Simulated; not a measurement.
CH₅NSSi (`N[SiH]1CS1`). The species carries charge 0 and has multiplicity 1.

Z-matrix (Å, degrees):
```
Si
C 1 1.828
S 1 2.089 2 57.0
N 1 1.699 2 121.7 3 112.3
H 1 1.476 2 120.3 3 -106.4
H 2 1.087 1 120.1 3 -104.3
H 2 1.086 1 121.4 3 104.2
H 4 1.007 1 119.8 2 168.7
H 4 1.007 1 121.6 2 -42.0
```

Question: List the harmonic frequencies (cm⁻¹, unscaled) at PBE0-D4/def2-TZVP. (Best estimate.)

Answer: the program gave: 128, 231, 276, 378, 508, 565, 626, 719, 756, 802, 899, 943, 963, 1025, 1422, 1576, 2269, 3118, 3198, 3611, 3709.

Question: Is this a minimum?

Answer: Yes, all 21 modes are real.

Question: Give the ideal-gas thermochemistry at 298.15 K and 1 bar (rigid rotor, harmonic oscillator; point group C1, symmetry number 1).

Answer: Zero-point energy 165.8 kJ/mol; H(298) − E = 183.6 kJ/mol; entropy 315.4 J/(mol·K), of which translation 165.1, rotation 107.5, vibration 42.8; G(298) − E = 89.5 kJ/mol.

Wall-clock times of runs on this molecule (9 atoms): PBE0-D4/def2-TZVP relaxation, 53 s; PBE0-D4/def2-TZVP vibrational analysis, 2.7 min. They ran on 2 threads of Arm Neoverse V1. The hosts were shared, so the times are rough. The program was a development build.
